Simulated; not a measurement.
Reaction (substitution at a C–B bond): `C#CB(F)F` + CH₃OH → `C#COC` + `FBF`

Program: an electronic-structure code. Geometries: PBE0-D4/def2-TZVP. ΔE: electronic, gas phase. CBS: MP2 limit from def2 TZ/QZ plus the TZ coupled-cluster correction, frozen cores. This one scheme is used for every species. Functionals use def2-TZVPP.

```json
{"species": "`C#CB(F)F`", "LDA (SPW92) energy (Eh)": "-299.28482"}
{"species": "CH₃OH", "LDA (SPW92) energy (Eh)": "-114.83507"}
{"species": "`C#COC`", "LDA (SPW92) energy (Eh)": "-190.29198"}
{"species": "`FBF`", "LDA (SPW92) energy (Eh)": "-223.79053"}
```

(1) Work out ΔE.

Largest T1 diagnostic among the species: 0.014.

Results:

(1) ΔE = (-190.29198) + (-223.79053) − (-299.28482) − (-114.83507) = 0.03738 Eh = +98.1 kJ/mol. CCSD(T)/CBS gives +121.8 kJ/mol.

In def2-TZVPP, CCSD(T) changes the Hartree–Fock value by +6.7 kJ/mol (the triples alone add −0.6 kJ/mol) and MP2 changes it by +7.5 kJ/mol. Leaving LDA and LC-ωPBE aside and taking each functional with its dispersion term where it has one, the values, not all of them listed here, spread over 13.1 kJ/mol, from PBE-D4 to B97M-V. LDA lies −8.9 kJ/mol from PBE without D4. From BLYP to BHLYP (50 % exact exchange), in def2-TZVPP and without D4, ΔE moves by +3.2 kJ/mol.

Wall-clock times of runs on species here (4 to 8 atoms): PBE0-D4/def2-TZVPP single point (4 runs), 0.6 to 3.8 s each; B97M-V/def2-TZVPP single point (4 runs), 2.4 to 8.5 s each; PBE0-D4/def2-TZVP relaxation (4 runs), 5.5 to 30 s each; PBE0-D4/def2-TZVP vibrational analysis (3 runs), 14 to 31 s each. They ran on 2 threads (processor not recorded). The program was a development build.
